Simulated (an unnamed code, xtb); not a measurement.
**C2H5GeO: 4 structures ranked**

4 gas-phase structures of C2H5GeO, found in a search over its isomers (lower ones may exist). Each was relaxed with GFN2-xTB; where two conformers were screened, the lower at r2SCAN-D4/def2-SVP is listed:

A. a doublet given by its coordinates
B. `C=C[O][GeH2]`, a doublet
C. a doublet given by its coordinates
D. `C1[CH2][GeH][O]1`, a doublet

C (Å):

```yaml
atoms:
  - { symbol: C, position_ang: [0.1660, 0.7039, 0.0340] }
  - { symbol: C, position_ang: [0.3956, 1.5213, -1.1068] }
  - { symbol: Ge, position_ang: [1.8657, -0.1441, -1.1183] }
  - { symbol: O, position_ang: [0.7377, -1.1869, -2.0892] }
  - { symbol: H, position_ang: [1.1014, -1.9339, -2.5551] }
  - { symbol: H, position_ang: [0.4836, 1.0509, 1.0054] }
  - { symbol: H, position_ang: [-0.6473, -0.0014, 0.0211] }
  - { symbol: H, position_ang: [0.8837, 2.4759, -0.9830] }
  - { symbol: H, position_ang: [-0.2483, 1.4215, -1.9638] }
```

Close contacts (Å): C1–C2 1.42, C1–Ge3 2.22, C2–Ge3 2.22, Ge3–O4 1.82, C1–H6 1.08, C1–H7 1.08, C2–H8 1.08, C2–H9 1.08, O4–H5 0.95.

A (Å):

```xyz
9

C     0.2806   -0.7590    0.1265
C    -0.7276    0.3362    0.3039
Ge   -2.8579   -0.3192    0.2764
O    -3.8575    0.9179    0.3877
H     0.1695   -1.2480   -0.8392
H     0.1973   -1.5069    0.9128
H     1.2891   -0.3400    0.1735
H    -0.7334    1.0656   -0.5015
H    -0.6802    0.8252    1.2734
```

Close contacts (Å): C1–C2 1.50, C2–Ge3 2.23, Ge3–O4 1.59, C1–H5 1.09, C1–H6 1.09, C1–H7 1.09, C2–H8 1.09, C2–H9 1.09.

Problem. Which do you expect lowest at r2SCAN-D4/def2-SVP, and how would the others follow?

Solution. Calculated order at r2SCAN-D4/def2-SVP: C (0.0), A (8.4), D (13.0), B (18.1) kcal/mol.

Energies above the lowest of each column, in kcal/mol; the last columns are at BLYP-D3(BJ)/def2-SVP geometries and were run for some of them only (a dash: not run or not comparable):

| structure | GFN2-xTB | HF/STO-3G | r2SCAN-D4/def2-SVP | BLYP-D3(BJ)/def2-SVP | CCSD(T)/def2-SVP + ΔMP2/def2-TZVPP |
| --- | --- | --- | --- | --- | --- |
| C | 6.7 | 31.5 | 0.0 | 0.0 | 0.0 |
| A | 0.0 | 0.0 | 8.4 | 3.5 | 9.4 |
| D | 19.0 | 3.3 | 13.0 | – | – |
| B | 23.5 | 23.9 | 18.1 | – | – |

CCSD(T)/def2-SVP + ΔMP2/def2-TZVPP puts C lowest of those it was run on; GFN2-xTB picks A, HF/STO-3G picks A. Some further structures that were screened fall inside this span and aren't listed. Flexible structures stand in one conformer each, not always the lowest. Frequencies (BLYP-D3(BJ)/def2-SVP) were run for A, C alone. The ΔMP2 step shifts differences by up to 7.0 kcal/mol, which makes them less sure. Open shells are spin-unrestricted, some with notable spin contamination. Large T1 diagnostics make some coupled-cluster values less sure. ΔMP2 is the change of the MP2 energy from the smaller to the larger basis.

Over these structures GFN2-xTB departs from r2SCAN-D4/def2-SVP by 5.4 kcal/mol on average once a common shift is removed. The r2SCAN-D4/def2-SVP energy: about 8.6 s on a shared host (unnamed code, xtb 6.7.1).
